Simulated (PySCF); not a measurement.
Identify the unknown among the candidates.

| technique | computed result |
| --- | --- |
| 1H NMR | chemical shifts (computed TMS as zero) by class: 5.79 (2 H), 5.11 (3 H), 4.47 (2 H) ppm [GIAO PBE0/pcSseg-1] |
| 13C NMR | chemical shifts (computed TMS as zero) by class: 230.9 (1 C), 124.0 (1 C) ppm [GIAO PBE0/pcSseg-1] |
| NMR, other nuclei | isotropic shieldings of nuclei other than C and H, by class: -526 (1 O), 342 (1 O), 265 (3 F), 378 (1 Si), 389 (1 Si), 438 (1 Si) ppm [GIAO PBE0/pcSseg-1] |
| Rotational structure | rotational constants A, B, C: 1.784, 0.340, 0.328 GHz [GFN2-xTB] |
| Dipole | 3.13 D [PBE0/pcSseg-1] |

The electronic properties come from PySCF, for the isolated species, density fitting. Levels stand in brackets. The structure is a single GFN2-xTB conformer in the gas phase; no vibrational or solvent corrections. NMR values are class means; diastereotopic atoms form classes of their own.

Task: Which candidate is it?
A. `CC(C)(C)[C@@H]1O[Si@@H](F)O[SiH2]1`
B. `O=C([SiH2][SiH2]O[SiH3])C(F)(F)F`
C. `CC(C)[C@@H]1O[Si@@H](F)O[SiH2]1`
D. `FC(F)(F)[C@@H]1[SiH2]O[Si@@H]1O[SiH3]`

Result: B. It is `O=C([SiH2][SiH2]O[SiH3])C(F)(F)F`. Numbering: `[O:1]=[C:2]([SiH2:3][SiH2:4][O:5][SiH3:6])[C:7]([F:8])([F:9])[F:10]`. Its formula, C2H7F3O2Si3, gives 1 degree of unsaturation: 0 rings and 1 π bond in the structure found. 2 carbons fall into 2 classes; from least to most shielded: carbonyl carbon [C2] (230.9 ppm), CF3 carbon [C7] (124.0 ppm). Hydrogen classes from least to most shielded: 2 H on an oxygen-bound silicon, Si4 (5.79 ppm), 3 H on an oxygen-bound silicon, Si6 (5.11 ppm), 2 H on an SiH2 silicon, Si3 (4.47 ppm, a mean of values up to 0.6 ppm apart in this geometry). The other shieldings belong to: -526 ppm, carbonyl oxygen [O1]; 342 ppm, siloxane oxygen [O5]; 265 ppm, fluorine of a CF3 group [F8/F9/F10]; 378 ppm, oxygen-bound silicon [Si4]; 389 ppm, oxygen-bound silicon [Si6]; 438 ppm, SiH2 silicon [Si3]. The optimised geometry has point group C1 and is an asymmetric top.

The others, at the same levels:
- `FC(F)(F)[C@@H]1[SiH2]O[Si@@H]1O[SiH3]` fails: its computed 13C shifts are 138.1 (1 C), 42.0 (1 C) ppm, 1H shifts are 5.60 (1 H), 5.38 (1 H), 5.30 (3 H), 5.08 (1 H), 2.61 (1 H) ppm and rotational constant A is 1.018 GHz (against 1.784 GHz).
- `CC(C)[C@@H]1O[Si@@H](F)O[SiH2]1` fails: it has 11 hydrogens where the 1H data count 7; its computed 13C shifts are 76.4 (1 C), 38.9 (1 C), 22.6 (1 C), 19.3 (1 C) ppm, 1H shifts are 5.20 (1 H), 4.94 (1 H), 4.51 (1 H), 3.57 (1 H), 1.45 (1 H), 1.27 (3 H), 0.72 (3 H) ppm and rotational constant A is 2.049 GHz (against 1.784 GHz).
- `CC(C)(C)[C@@H]1O[Si@@H](F)O[SiH2]1` fails: it has 13 hydrogens where the 1H data count 7; its computed 13C shifts are 80.2 (1 C), 36.9 (1 C), 27.0 (3 C) ppm, 1H shifts are 5.19 (1 H), 5.08 (1 H), 4.53 (1 H), 3.97 (1 H), 0.95 (9 H) ppm and smallest rotational constant is 0.597 GHz (against 0.328 GHz).

Each candidate is one conformer, not necessarily the lowest. Dipoles, sizes and rotational constants follow the conformer. The torsions of the flexible species, by atom-mapped SMILES:
- `[O:1]=[C:2]([SiH2:3][SiH2:4][O:5][SiH3:6])[C:7]([F:8])([F:9])[F:10]`: O1–C2–Si3–Si4 -85°, C2–Si3–Si4–O5 -171°, O1–C2–C7–F8 9°
- `[F:1][C:2]([F:3])([F:4])[C@@H:5]1[SiH2:6][O:7][Si@@H:8]1[O:9][SiH3:10]`: F1–C2–C5–Si6 -78°, O7–Si8–O9–Si10 -66°

The conformers of `CC(C)[C@@H]1O[Si@@H](F)O[SiH2]1` and `CC(C)(C)[C@@H]1O[Si@@H](F)O[SiH2]1` aren't listed.

Timing: 4 timed runs behind this (PBE0/pcSseg-1 NMR shielding; inputs of 17 to 23 atoms) took 51 to 90 s of wall time each, on one thread of various Arm Neoverse processors. The hosts were shared, so the times are rough.
